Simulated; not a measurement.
Species: Md+. Configuration: [Rn] 5f13.5 7s0.5 (fractional occupations, a model configuration).

All-electron calculation, scalar-relativistic Kohn-Sham, PBE, spin-unpolarised, spherical densities, finite nucleus; Fermi nuclear charge, rms radius 5.89 fm (estimated from 0.836 A^(1/3) + 0.57 fm). Program: a radial shooting solver on a logarithmic mesh with Libxc functionals.

Energy parts (hartree):
part                       energy
total                 -35608.1929
kinetic                43749.4589
electron-nucleus      -91867.5383
Hartree                13070.8293
exchange-correlation    -560.9428

Orbitals (lengths in bohr, moments of r in powers of bohr; r(max) is where P^2 peaks; r(90%) holds 90 % of the orbital's charge):
orbital,occ.,eigenvalue (hartree),r(max),<r^2>,<r^4>,r(90%)
1s,2,-5373.245,0.006776,0.0001988,1.171e-07,0.0221
2s,2,-1042.692,0.04154,0.002931,0.00001525,0.0777
2p,6,-834.2344,0.03660,0.002774,0.00001547,0.0779
3s,2,-270.9009,0.1184,0.01883,0.0005362,0.189
3p,6,-214.2334,0.1237,0.02105,0.0006937,0.202
3d,10,-171.9759,0.1016,0.01770,0.0005439,0.190
4s,2,-72.63314,0.2627,0.08519,0.01034,0.393
4p,6,-54.19582,0.2854,0.1023,0.01517,0.433
4d,10,-38.09094,0.2879,0.1105,0.01859,0.457
4f,14,-21.90830,0.2458,0.1040,0.01866,0.459
5s,2,-16.80030,0.5332,0.3457,0.1667,0.783
5p,6,-10.87230,0.5982,0.4486,0.2859,0.897
5d,10,-5.33747,0.6661,0.6052,0.5514,1.06
6s,2,-2.42632,1.120,1.707,4.244,1.76
6p,6,-1.10554,1.381,2.904,13.14,2.34
5f,13.5,-0.35040,0.8060,1.564,6.462,1.81
7s,0.5,-0.32698,3.052,14.34,315.2,5.22

The highest occupied level is 7s at -8.897 eV. The electron density at the nucleus is 1.496e+07 e/bohr^3 (large components only). The density falls to 0.001 e/bohr^3 at r = 4.03 bohr. Summed over all electrons, <r^2> = 62.26 bohr^2, which gives a Langevin (diamagnetic) susceptibility term of -49.3 x 10^-6 cm^3/mol.

Cost: the calculation behind this took 0.15 s (wall time) on one thread (processor not recorded).
